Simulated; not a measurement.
Which isomer of BH3O2Sn gives these data?

These gas-phase data were calculated for one isomer of BH3O2Sn at PBE-D3(BJ)/def2-SVP (harmonic, unscaled wavenumbers; equilibrium rotational constants with average atomic masses):

| Item | Value |
| --- | --- |
| rotational constants | 14.18, 1.887, 1.665 GHz |
| all wavenumbers above 1500 cm⁻¹ | 3485, 2542, 1530 |

Candidates:

(1) `B[O][Sn][OH]`, a singlet
(2) `OB[O][SnH]`, a singlet

Problem. Assign the data to one candidate and say why.

Solution. Candidate (2). 1 mode lies between 2350 and 2900 cm⁻¹, one for each B–H bond, while (1) has 2.

The same quantities for all candidates:

```
     rotational constants (GHz)  wavenumbers above 1500 cm⁻¹  E above the lowest, PBE-D3(BJ)/def2-SVP (kcal/mol)
(1)         8.581, 2.862, 2.146             3663, 2504, 2395                                                14.3
(2)         14.18, 1.887, 1.665             3485, 2542, 1530                                                 0.0
```

Harmonic stretches to hydrogen usually lie a few per cent above observed fundamentals. Each candidate is one conformer. Atoms past krypton carry core potentials. Programs: an electronic-structure code.

Run times: 5 timed runs behind this (inputs of 7 atoms) took 5.7 to 37 s of wall time each (median 27 s), on 2 threads of Arm Neoverse V2. Launch command: `dft run input.yaml --threads 2 --pin off --max-ram 4350MiB --events-out events.jsonl --progress --plain --runs-dir runs`. The hosts were shared, and the program was a development build.
